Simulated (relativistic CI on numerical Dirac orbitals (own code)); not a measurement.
Hs³¹⁺: sensitivity of the levels to the model

Base calculation: Dirac-Coulomb-Breit CI, separate exchange-only KLI orbitals for each configuration, a model potential for QED, unscaled Slater integrals.

Configurations in the expansion (outside the closed core [Kr] 4d10 4f14): 5s²5p⁶5d⁹, 5s²5p⁶5d⁸5f, 5s²5p⁵5d¹⁰, 5s²5p⁶5d⁸6s, 5s²5p⁶5d⁸5g, 5s²5p⁵5d⁹5f, 5s5p⁶5d¹⁰, 5s²5p⁶5d⁸6p, 5s²5p⁶5d⁷5f6s, 5s²5p⁵5d⁹5g, 5s5p⁶5d⁹5f, 5s²5p⁶5d⁷6s6p, 5s²5p⁶5d⁸6d, 5s²5p⁵5d⁹6s, 5s²5p⁶5d⁷6s², 5s²5p⁶5d⁶5f6s², 5s²5p⁶5d⁶5g6s², 5s²5p⁵5d⁷5f6s². Double excitations out of closed p, d and f shells are left out; levels of such configurations are missing from the list, as are those of other unlisted configurations, and high levels can miss mixing partners.

Variants: (1) one mean potential for all configurations. Shifts of the energy above 5s²5p⁶5d⁹ ²D5/2, in cm⁻¹, for the lowest level and the first level of each name with at least 55 % of one term (blank where a level changes its place among those of its configuration and J or its character, or is not in the variant):

```
              Level     Base   Δ(1)
    5s²5p⁶5d⁹ ²D5/2        0      0
    5s²5p⁶5d⁹ ²D3/2   237999    -49
5s²5p⁶5d⁸5f ⁴I°15/2  1528401  -1564
5s²5p⁶5d⁸5f ⁴H°13/2  1541702  -1562
 5s²5p⁶5d⁸5f ⁴F°3/2  1684788  -1550
  5s²5p⁶5d⁸6s ⁴F9/2  1689996  -2651
  5s²5p⁶5d⁸6s ²F7/2  1707747  -2571
5s²5p⁶5d⁸5f ⁴I°11/2  1715750  -1555
5s²5p⁶5d⁸5f ²K°13/2  1731920  -1557
5s²5p⁶5d⁸5f ²K°15/2  1786215  -1554
5s²5p⁶5d⁸5f ²I°11/2  1786664  -1555
```

At this charge energies of transitions that change n are usually good to better than 1 %, and those within a shell (Δn = 0) to a few per cent.

Ionisation energy from the two ground configurations alone: base 1020.29 eV. The NIST ASD value (theoretical) is 1020 eV.

LS names give the leading component of a level, which can be under half, so a name can repeat, a term be missing and a line seem to break the LS rules.

Of two timed runs behind this, the shorter needed 2.2 s of wall time and the longer 3.2 s, on one thread of Arm Neoverse V1. The hosts were shared with other jobs.
